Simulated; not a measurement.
Species: Cs3+. Configuration: [Kr] 4d10 5s2 5p3.75 5d0.25 (fractional occupations, a model configuration).

All-electron calculation, scalar-relativistic Kohn-Sham, r2SCAN, spin-unpolarised, spherical densities, finite nucleus; meta-GGA in the generalised Kohn-Sham scheme; Fermi nuclear charge, rms radius 4.8041 fm. Program: a radial shooting solver on a logarithmic mesh with Libxc functionals.

Energy parts (eV):
total: -211845.67
kinetic: 223203.70
electron-nucleus: -511054.13
Hartree: 81218.50
exchange-correlation: -5213.73

Orbitals (lengths in bohr, moments of r in powers of bohr; <r^-3> diverges for s and p1/2):
orbital  occ.  eigenvalue (eV)  <r^-3>   <1/r>      <r^4>      <r>
1s          2        -35890.25       -   59.39  2.249e-06  0.02611
2s          2        -5673.798       -   13.66  0.0003780   0.1121
2p          6        -5089.720    6588   13.00  0.0002749  0.09822
3s          2        -1210.907       -   4.933    0.01573   0.2984
3p          6        -1021.771    1289   4.676    0.01652   0.2966
3d         10        -744.5267   176.6   4.423    0.01418   0.2735
4s          2        -255.7824       -   2.011     0.4333   0.6950
4p          6        -194.9402   260.6   1.852     0.5804   0.7390
4d         10        -105.9932   28.52   1.587      1.083   0.8335
5s          2         -55.1939       -  0.7804      14.43    1.680
5p       3.75         -40.2953   37.54  0.6770      24.75    1.912
5d       0.25         -20.8852   2.958  0.4986      88.95    2.577

The highest occupied level is 5d at -20.885 eV. The electron density at the nucleus is 3.064e+05 e/bohr^3 (large components only). The density falls to 0.001 e/bohr^3 at r = 3.67 bohr.

The calculation behind this took 0.16 s (wall time) on one thread (processor not recorded).
